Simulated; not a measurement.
Reaction (substitution at a C–C bond): `N#CCC(F)(F)F` + `C[O][SnH]([CH3])[OH]` → `C[O][SnH]([CH3])[O]CC(F)(F)F` + `C#N`

Program: an electronic-structure code. Geometries: PBE0-D4/def2-TZVP. ΔE: electronic, gas phase. CCSD(T)/CBS adds triple-zeta CCSD(T) − MP2 to the extrapolated MP2 energy (def2 sets, frozen cores). This one scheme is used for every species. DFT in def2-TZVPP. def2 core potentials past Kr. For Sn outer-core shells are correlated without core-valence functions, which leaves a few kJ/mol of doubt a bond. Each species was taken in one conformer, which may not be the lowest.

`N#CCC(F)(F)F`:

```xyz
9

N     1.479    2.126   -0.525
C     1.076    1.069   -0.330
C     0.584   -0.274   -0.087
C    -0.905   -0.307    0.214
F    -1.622    0.172   -0.800
F    -1.285   -1.571    0.426
F    -1.202    0.399    1.303
H     0.765   -0.900   -0.964
H     1.110   -0.714    0.763
```

`C[O][SnH]([CH3])[OH]`:

Z-matrix (Å, degrees):
```
C
O 1 1.402
H 1 1.100 2 113.3
H 1 1.095 2 108.9 3 -119.5
H 1 1.098 2 111.7 3 121.6
Sn 2 1.966 1 121.9 3 -31.7
O 6 1.962 2 104.4 1 126.1
C 6 2.116 2 110.4 1 -121.8
H 6 1.715 2 105.8 1 9.4
H 7 0.960 6 112.7 2 -35.9
H 8 1.089 6 110.8 2 80.7
H 8 1.090 6 108.2 2 -39.3
H 8 1.090 6 109.3 2 -158.3
```

`C[O][SnH]([CH3])[O]CC(F)(F)F`:

Z-matrix (Å, degrees):
```
C
O 1 1.406
H 1 1.095 2 108.7
H 1 1.096 2 111.4 3 119.1
H 1 1.098 2 113.2 3 -119.7
Sn 2 1.958 1 122.8 3 147.8
O 6 1.984 2 104.6 1 95.8
C 6 2.112 2 107.8 1 -154.9
H 6 1.706 2 108.6 1 -21.5
C 7 1.384 6 122.6 2 -28.4
H 8 1.090 6 108.1 2 -30.6
H 8 1.090 6 109.1 2 -149.6
H 8 1.089 6 110.9 2 89.5
C 10 1.515 7 112.2 6 -81.3
H 10 1.096 7 109.6 6 160.4
H 10 1.099 7 113.6 6 39.7
F 14 1.333 10 112.7 7 -59.9
F 14 1.339 10 110.8 7 179.3
F 14 1.348 10 111.1 7 60.1
```

`C#N`:

Cartesian coordinates in Å:
```
C 0.010 0.023 0.004
N -0.465 -1.006 -0.163
H 0.454 0.983 0.159
```

Q: Is it downhill or uphill in electronic energy at CCSD(T)/CBS, and by how much? (An estimate is asked.)

A: the program gave: Uphill: ΔE = +47.8 kJ/mol.

Q: What do these levels give: PBE-D4, r2SCAN, MP2/def2-TZVPP, SCS-MP2/def2-TZVPP, SCS-MP2/def2-QZVPP, MP2/CBS(def2)? (Best estimate.)

A: the program gave: PBE-D4 56.0, r2SCAN 56.1, MP2/def2-TZVPP 55.5, SCS-MP2/def2-TZVPP 52.4, SCS-MP2/def2-QZVPP 52.9, MP2/CBS(def2) 55.8 kJ/mol.

Largest T1 diagnostic among the species: 0.014.

The D4 term adds −11.1 kJ/mol with B3LYP and −6.8 kJ/mol with PBE0; it sums over pairs of atoms, weighted by their polarisabilities, and B3LYP, whose exchange is more repulsive, gets the larger term.

B3LYP here is the variant with VWN-RPA as its local correlation; programs differ in this.

Wall-clock times of runs on species here (3 to 19 atoms): PBE-D4/def2-TZVPP single point (4 runs), 0.35 to 39 s each on 2 to 6 threads, plus one NVIDIA H100 GPU for 2 of the runs; PBE0-D4/def2-TZVPP single point (4 runs), 0.3 to 47 s each on 2 to 6 threads, plus one NVIDIA H100 GPU for 2 of the runs; CCSD(T)/def2-QZVPP single point, 3.6 s on 2 threads; CCSD(T)/def2-TZVPP single point (4 runs), 0.6 to 38 s each on 2 to 6 threads, plus one NVIDIA H100 GPU for 3 of the runs; PBE0-D4/def2-TZVP vibrational analysis (2 runs), 3.6 to 67 s each on 2 threads, plus one NVIDIA H100 GPU for one of the runs; PBE0-D4/def2-TZVP relaxation (4 runs), 1.3 s to 2.2 min each on 2 to 6 threads, plus one NVIDIA H100 GPU for 3 of the runs. The processor was AMD EPYC 7R13 (where recorded). Some hosts and some GPUs were shared, and the program was a development build.
